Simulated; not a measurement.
Someone proposes this structure and relaxes it. [CH5O]+ (intended: SMILES C[OH2+]), bond C1-O2 stretched by 1.4 A.

```xyz
7

C     -1.1611     0.1996     0.0581
O      1.6371    -0.2417    -0.3578
H     -1.7019    -0.5076    -0.5678
H     -1.3902     1.2109    -0.2742
H     -1.4427     0.0733     1.1029
H      1.8905    -1.1543    -0.0975
H      2.1684     0.4199     0.1364
```
Charge +1, spin multiplicity 1.

Question: What does the optimisation end at, by PBE/def2-TZVP, restricted?

Answer: After 11 energy evaluations the energy has fallen by 69.2 kcal/mol and the intended bonds are there. Against the start: Newly counted as bonds: C1–O2 (2.86 → 1.52 Å). The end point (Cs): minimum.

Final geometry:
Distances (Å): C1–O2 1.521, C1–H3 1.093, C1–H4 1.093, C1–H5 1.094, O2–H6 0.985, O2–H7 0.985; angles (°): O2–C1–H3 104.5, O2–C1–H4 104.5, O2–C1–H5 108.6, H3–C1–H4 111.7, H3–C1–H5 113.4, H4–C1–H5 113.4, C1–O2–H6 113.3, C1–O2–H7 113.3, H6–O2–H7 109.5.

Bonds are judged by distance (1.2 times the sum of covalent radii, 1.32 for bridging hydrogen, 1.5 where pieces are held stiffly; atoms across a flat four-ring of two O, N, S or halogen bridges, and doubly bridged s-block atoms, are not joined).
